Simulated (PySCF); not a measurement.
BH6N, neutral, multiplicity 1. Atoms are numbered in the order given.

```xyz
8

B      0.0000     0.0000     0.9252
H      0.0000    -1.1695     1.2391
H      1.0128     0.5847     1.2391
H     -1.0128     0.5847     1.2391
N      0.0000     0.0000    -0.7249
H     -0.8213    -0.4742    -1.0898
H      0.8213    -0.4742    -1.0898
H      0.0000     0.9484    -1.0898
```

Geometry: r2SCAN-D4/def2-TZVP.

Calculation: PBE0/def2-TZVPD run with PySCF.

Computed frontier levels, gap, dipole moment and polarisability:
```yaml
highest_occupied_level: -7.82 eV
lowest_empty_level: -0.53 eV
orbital_gap: 7.28 eV
dipole_moment: 5.31 D
quadrupole, principal values (traceless, Buckingham form, about the centre of nuclear charge): -0.32, 0.16, 0.16 D·Å
mean_static_polarisability: 32.0 bohr³ (4.74 Å³)
polarisability_principal_values: 31.3, 31.3, 33.4 bohr³
```
